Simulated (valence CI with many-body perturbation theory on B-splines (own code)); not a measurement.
Results of a calculation; reference values are marked as such.
Mc CXI in three bases

Method: relativistic CI+MBPT: three valence electrons over a frozen Dirac-Fock core [He], radial functions for each j: 9 s, 9 p, 8 d, 6 f, 3 g, 1 h, with the one-electron correlation potential Σ1, the two-electron term Σ2, the three-electron term Σ3, Breit, model QED; selected CI, second order for the rest, scaled by the run's own slope (own B-spline code, finite nucleus).

No measured spectrum was set against this ion. As an estimate, large intervals hold to a few tenths of a per cent, small ones and those within an open d or f shell to about a per cent. The start configuration was taken from a lighter ion of the sequence.

The reference run has the lowest level (2s^2 2p1/2) J=1/2 and an ionisation energy of 57654.0 eV. Its largest variational space holds 8644 state functions.

Levels are named by their leading jj configuration (3d3/2^4 stands for four electrons in 3d with j = 3/2), which in mixed levels can hold well under half, so a name can repeat and another be missing. Letters in brackets count levels of one name in rising energy.

Changed runs:
A. basis 6 s, 6 p, 5 d, 3 f, 1 g
B. basis 5 s, 5 p, 4 d, 2 f

Excitation energies of the reference run in × 10³ cm⁻¹, and shifts in cm⁻¹:

```
                     Level  Reference      A      B
        (2s 2p1/2^2) J=1/2     3793.7   -441  -1202
        (2s^2 2p3/2) J=3/2     107530  +1074   +994
(2s 2p1/2 2p3/2) J=3/2 [a]     109652   +667    +18
    (2s 2p1/2 2p3/2) J=5/2     109898  +2067  +1992
(2s 2p1/2 2p3/2) J=3/2 [b]     111212  +1540  +1510
    (2s 2p1/2 2p3/2) J=1/2     111273  +1591  +1310
     (2p1/2^2 2p3/2) J=3/2     115011    +76   -835
        (2s 2p3/2^2) J=5/2     217546  +1956  +1436
        (2s 2p3/2^2) J=1/2     219292  +1601  +1150
        (2s 2p3/2^2) J=3/2     219323  +1944  +1714
     (2p1/2 2p3/2^2) J=3/2     221631  +1502   +728
     (2p1/2 2p3/2^2) J=5/2     221694  +2025  +1702
    Ionisation energy (eV)    57654.0  +0.16   +0.1
```

Cost: 3 timed runs behind this needed 3.5 to 8.2 s of wall time each, on one thread of Arm Neoverse V2. The hosts were shared with other jobs.
